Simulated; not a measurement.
Gas-phase electronic energies from the program, PBE0-D4/def2-TZVP geometries. CCSD(T)/CBS is the MP2 limit (def2-TZVPP, def2-QZVPP) plus CCSD(T) − MP2 in def2-TZVPP, frozen cores. This one scheme is used for every species. Functionals use def2-TZVPP. One conformer a species, not always the lowest.

Consider the cleavage of the Si–Si bond: `C[SiH](O)[Si](O)(O)O` + NH₃ → `C[SiH](N)O` + `O[SiH](O)O`.

`C[SiH](O)[Si](O)(O)O`:

Cartesian coordinates in Å:
```
C -1.721 1.462 0.539
Si 0.001 0.810 0.814
O 0.078 0.122 2.318
Si 0.651 -0.837 -0.730
O 1.519 -1.849 0.235
O -0.557 -1.713 -1.414
O 1.497 -0.263 -2.023
H -2.447 0.647 0.523
H -1.997 2.157 1.336
H -1.780 1.997 -0.413
H 0.961 1.956 0.720
H 0.640 -0.655 2.372
H 1.743 -2.718 -0.110
H -0.779 -1.488 -2.319
H 2.193 0.373 -1.847
```

NH₃:

Z-matrix (Å, degrees):
```
N
H 1 1.013
H 1 1.013 2 107.1
H 1 1.013 2 107.1 3 -114.5
```

`C[SiH](N)O`:

```xyz
11

C     0.511    0.526   -1.262
Si    0.288    0.074    0.530
N    -0.711   -1.320    0.569
O    -0.396    1.277    1.427
H     1.077    1.456   -1.350
H     1.061   -0.251   -1.801
H    -0.452    0.668   -1.761
H     1.608   -0.100    1.191
H    -0.860   -1.840    1.418
H    -0.793   -1.912   -0.241
H    -1.332    1.423    1.280
```

`O[SiH](O)O`:

```xyz
8

O    -0.981    1.212    0.514
Si   -0.125   -0.156    0.279
O     1.444    0.089   -0.138
O    -0.772   -0.981   -0.973
H    -1.213    1.728   -0.260
H    -0.215   -0.872    1.566
H     2.025    0.481    0.515
H    -0.165   -1.500   -1.503
```

CCSD(T)/CBS gives -20.1 kcal/mol.

Problem. Another level gave -19.1 kcal/mol. Which?
A. PBE0/def2-TZVPP
B. MP2/def2-TZVPP
C. PBE0-D4/def2-TZVPP
D. ωB97X-V/def2-TZVPP

Solution. D. ωB97X-V -19.1, MP2/def2-TZVPP -21.8, PBE0 -17.8, PBE0-D4 -16.5 kcal/mol.

Largest T1 diagnostic among the species: 0.012.

The D4 term adds +2.1 kcal/mol with B3LYP and +1.3 kcal/mol with PBE0; it sums over pairs of atoms, weighted by their polarisabilities, and B3LYP, whose exchange is more repulsive, gets the larger term. From PBE to PBE0 (25 % exact exchange), in def2-TZVPP and without D4, ΔE moves by −2.2 kcal/mol.

B3LYP here is the variant with VWN-RPA as its local correlation; programs differ in this.

CCSD(T)/CBS has its own doubt, a few kJ/mol and more with outer-core shells, so smaller differences from it don't rank the levels.

Wall-clock times of runs on species here (4 to 15 atoms): PBE0-D4/def2-TZVPP single point (4 runs), 0.46 to 11 s each on 2 threads, plus one NVIDIA H100 GPU for one of the runs; CCSD(T)/def2-QZVPP single point, 10 s on 2 threads; PBE0-D4/def2-TZVP relaxation (4 runs), 2.4 to 35 s each on 2 threads, plus one NVIDIA H100 GPU for one of the runs; PBE0-D4/def2-TZVP vibrational analysis (3 runs), 7.5 s to 2.5 min each on 2 threads. The processor was AMD EPYC 7R13 (where recorded). Some hosts and some GPUs were shared with other jobs. The program was a development build.
